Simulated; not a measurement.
These are the eigenvalues of the occupied orbitals of an atom or ion with whole-number occupations (eV). All-electron calculation, Dirac Kohn-Sham, LDA (Slater exchange, Perdew-Wang correlation), spin-unpolarised, spherical densities, point nucleus. Program: a radial shooting solver on a logarithmic mesh with Libxc functionals.

1s1/2: -138911.3
2s1/2: -26724.99
2p1/2: -25822.53
2p3/2: -20270.57
3s1/2: -6927.506
3p1/2: -6519.037
3p3/2: -5215.168
3d3/2: -4590.706
3d5/2: -4338.517
4s1/2: -1865.122
4p1/2: -1677.708
4p3/2: -1325.104
4d3/2: -1034.007
4d5/2: -971.1676
4f5/2: -587.1884
4f7/2: -569.8444
5s1/2: -457.0023
5p1/2: -380.2801
5p3/2: -289.1532
5d3/2: -178.1250
5d5/2: -164.6066
6s1/2: -95.2036
6p1/2: -71.7098
6p3/2: -56.0377
5f5/2: -43.3252
5f7/2: -41.3489
6f5/2: -11.7353

Which element is it, and in what charge state? The configuration may be excited. Open shells, if any, fill j = l - 1/2 first.

Answer. Z = 99, einsteinium, charge +3: Es3+ in [Xe] 4f14 5d10 5f10 6s1 6p6 6f1. The list shows which subshells hold electrons but not how many an open one holds; the 1s level, -5104.9 hartree, gives Z - s = 101.0 by -(Z - s)^2/2, which with screening and relativity narrows Z to a few neighbours, and the depths of the outer levels then fix element, charge and occupations together.

Run time: the run behind this needed 0.25 s (wall time) on one thread (processor not recorded).
